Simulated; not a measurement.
Results of a calculation; reference values are marked as such.
The palladium ion Pd3+, configuration [Ar] 3d10 4s2 4p5.5 4d7.5 (fractional occupations, a model configuration). Level of theory: Dirac Kohn-Sham, exchange-only B88, spin-unpolarised, spherical densities, finite nucleus; open shells fill j = l - 1/2 first; Fermi nuclear charge, rms radius 4.5318 fm (a radial shooting solver on a logarithmic mesh with Libxc functionals).

Normalised radial functions P(r) = r R(r) (large component), r in bohr:

r	4p1/2	4d5/2	5s1/2
0.002967	0.0075	0.0000	0.0427
0.003957	0.0116	0.0001	0.0533
0.005236	0.0179	0.0001	0.0650
0.006984	0.0281	0.0003	0.0777
0.009315	0.0441	0.0006	0.0898
0.01242	0.0687	0.0015	0.0986
0.01644	0.1041	0.0032	0.1000
0.02192	0.1556	0.0069	0.0887
0.02924	0.2236	0.0146	0.0584
0.03869	0.3004	0.0294	0.0077
0.0516	0.3733	0.0579	-0.0625
0.06883	0.4043	0.1077	-0.1323
0.0918	0.3410	0.1863	-0.1658
0.1215	0.1460	0.2900	-0.1243
0.162	-0.1794	0.4043	0.0081
0.2161	-0.5073	0.4747	0.1754
0.2859	-0.6151	0.4280	0.2500
0.3813	-0.3292	0.2017	0.1258
0.5086	0.2988	-0.1889	-0.1610
0.6783	0.9181	-0.6171	-0.3787
0.8975	1.1440	-0.8937	-0.2913
1.197	0.9141	-0.9165	0.1109
1.597	0.4940	-0.7160	0.5607
2.112	0.1832	-0.4386	0.7572
2.818	0.0406	-0.1962	0.6243
3.758	0.0048	-0.0591	0.3259
5.012	0.0002	-0.0105	0.1007
6.632	0.0000	-0.0010	0.0172
8.845	0.0000	0.0000	0.0012

4p1/2: eigenvalue -93.892 eV, 2 radial nodes at r = 0.140, 0.448 bohr, <r> = 1.00 bohr, 90 % of the charge inside 1.48 bohr. 4d5/2: eigenvalue -40.619 eV, 1 radial node at r = 0.447 bohr, <r> = 1.31 bohr, 90 % of the charge inside 2.04 bohr. 5s1/2 (empty): eigenvalue -29.947 eV, 4 radial nodes at r = 0.0400, 0.160, 0.437, 1.12 bohr, <r> = 2.40 bohr, 90 % of the charge inside 3.45 bohr.

The run behind this took 0.14 s on one thread (processor not recorded).
